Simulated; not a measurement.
System: sum formula InO₂H₂, net charge 0, doublet state. It need not be the lowest isomer of its formula. SMILES: [In]([OH])[OH]

Atoms: In1, O2, H3, O4, H5. Bonds: In1-O2, In1-O4, O2-H3, O4-H5.

Optimised bond lengths (Å) and angles (degrees) at several levels: PBE/def2-TZVP with the program; B3LYP-D3(BJ)/def2-TZVP with the program; MP2/def2-TZVP with the program.

```csv
coordinate,PBE/def2-TZVP,B3LYP-D3(BJ)/def2-TZVP,MP2/def2-TZVP
In1-O2,2.042,?,2.012
In1-O4,2.050,?,2.018
O2-H3,0.977,?,0.968
O4-H5,0.974,?,0.966
O2-In1-O4,113.7,?,112.2
In1-O2-H3,107.0,?,111.3
```

Question: Complete the blanks.

Answer: 
- In1-O2, B3LYP-D3(BJ)/def2-TZVP: 2.026
- In1-O4, B3LYP-D3(BJ)/def2-TZVP: 2.036
- O2-H3, B3LYP-D3(BJ)/def2-TZVP: 0.967
- O4-H5, B3LYP-D3(BJ)/def2-TZVP: 0.964
- O2-In1-O4, B3LYP-D3(BJ)/def2-TZVP: 113.2
- In1-O2-H3, B3LYP-D3(BJ)/def2-TZVP: 109.3
